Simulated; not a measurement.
Values are calculated unless marked as measured or tabulated.
Fm XXXI, 70 electrons, occupied as [Xe] 4f14 5d2 (the NIST ground configuration). Code: a radial shooting solver on a logarithmic mesh with Libxc functionals. Model: scalar-relativistic Kohn-Sham, r2SCAN, spin-polarised, spherical densities, finite nucleus; open shells are filled with parallel spins first (spin-orbit coupling, left out, can overturn this in heavy ions); meta-GGA in the generalised Kohn-Sham scheme; Fermi nuclear charge, rms radius 5.89 fm (estimated from 0.836 A^(1/3) + 0.57 fm).

Normalised radial functions P(r) = r R(r), r in bohr:

```
   r/bohr * 5d up (the largest magnitude, 1.51, reaches the edge; | marks zero)
0.0008493                             *
 0.001106                             *
  0.00144                             *
  0.00186                             *
 0.002422                             *
 0.003154                             *
 0.004107                             *
 0.005348                             *
 0.006963                             *
 0.009067                             *
  0.01181                             |*
  0.01537                             |*
  0.01986                             | *
  0.02586                             |  *
  0.03367                             |    *
  0.04384                             |       *
  0.05709                             |         *
  0.07434                             |           *
   0.0968                             |         *
    0.126                             |  *
   0.1641                      *      |
    0.212              *              |
   0.2761               *             |
   0.3595                            *|
   0.4681                             |                *
   0.6095                             |                          *
   0.7936                             |                     *
    1.033                             |         *
    1.346                             | *
    1.752                             *
```

5d up: eigenvalue -883.82 eV, 2 radial nodes at r = 0.138, 0.365 bohr, <r> = 0.640 bohr, 90 % of the charge inside 0.903 bohr.

The calculation behind this needed 0.26 s (wall time) on one thread (processor not recorded).
